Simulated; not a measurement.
## Which is lower?

The two ends of one reaction step of C4H13SSn, doublet (PBE0-D4/def2-TZVP).

A:

```xyz
19
angstrom
H -1.5337 -0.1610 1.9083
C -0.8490 -0.9223 1.5268
Sn 0.3731 -0.1601 -0.0714
C -0.7882 0.0123 -1.8695
C 1.1662 1.7572 0.4732
C 1.9847 -1.5410 -0.4042
S -2.9545 2.0153 0.8901
H -0.2161 -1.2478 2.3544
H -1.4366 -1.7757 1.1839
H -1.3295 -0.9150 -2.0648
H -1.5045 0.8294 -1.7764
H -0.1352 0.2167 -2.7196
H 1.8460 2.1195 -0.2995
H 0.3537 2.4761 0.5879
H 1.7133 1.6905 1.4149
H 2.6263 -1.1883 -1.2131
H 2.5891 -1.6437 0.4985
H 1.5943 -2.5234 -0.6745
H -3.4995 0.9614 0.2551
```

B:

```xyz
19
angstrom
H -2.1493 0.6563 1.4295
C -0.6873 -1.0856 1.4656
Sn 0.4768 -0.2487 -0.1025
C -0.7586 -0.0668 -1.8438
C 1.2043 1.6622 0.5335
C 2.1246 -1.5653 -0.5147
S -2.9069 1.7546 1.2000
H -0.4754 -0.9051 2.5167
H -1.4680 -1.8217 1.2903
H -1.2432 -1.0182 -2.0680
H -1.5231 0.6918 -1.6729
H -0.1565 0.2285 -2.7043
H 1.8812 2.0761 -0.2152
H 0.3669 2.3477 0.6687
H 1.7436 1.5687 1.4772
H 2.7338 -1.1554 -1.3218
H 2.7471 -1.6797 0.3733
H 1.7569 -2.5471 -0.8149
H -3.6670 1.1078 0.3035
```

Program: an electronic-structure code. Basis: def2-TZVPP. Cores are frozen in the correlated methods; orbitals are unrestricted. Filled d shells of the heavier atoms are correlated. Core potentials replace the inner electrons of the atoms past krypton. The def2 sets are not built for correlating such inner shells, so the correlated values are less sure here. B3LYP uses VWN-RPA correlation.

Q: Which structure is lower at CCSD(T), and by how much? (To be estimated.)

A: By the calculation: A, by 0.576 eV (electronic energy, against the other). By their contacts, A is a complex of C₄H₁₂Sn ([CH3][Sn]([CH3])([CH3])[CH3]) + HS and B is a complex of C₄H₁₁Sn ([CH2][Sn]([CH3])([CH3])[CH3]) + H₂S.

All methods give the same order:

```csv
method,E(B) − E(A) (eV)
SPW92,0.432
PBE-D4,0.462
BLYP-D4,0.499
r2SCAN-D4,0.415
B97M-V,0.477
PBE0-D4,0.497
B3LYP-D4,0.530
r2SCAN0-D4,0.462
BHLYP-D4,0.568
CAM-B3LYP-D4,0.560
wB97X-V,0.558
wB97M-V,0.553
B2PLYP,0.570
PBE-QIDH,0.550
RPA on PBE,0.655
HF,0.598
MP2,0.613
CCSD,0.588
CCSD(T),0.576
```

T1 diagnostic: at most 0.012. ⟨S²⟩ of the unrestricted Hartree–Fock references: 0.76 (a pure state has 0.75).

Labels in which every atom is bracketed show which atoms are joined, not bond orders.

For scale, one of the runs: CCSD(T)/def2-TZVPP, 398 basis functions, launched by `dft run in.yaml --threads 4 --pin off --events-out ev --progress --plain --max-ram 66560MiB --backend cuda --devices 0, --max-vram 37GiB`. The run took 2.3 min on 4 CPU threads of an AMD EPYC 7R13 and a share of one NVIDIA H100 (shared host), with 1.8 GiB of host memory at its peak.
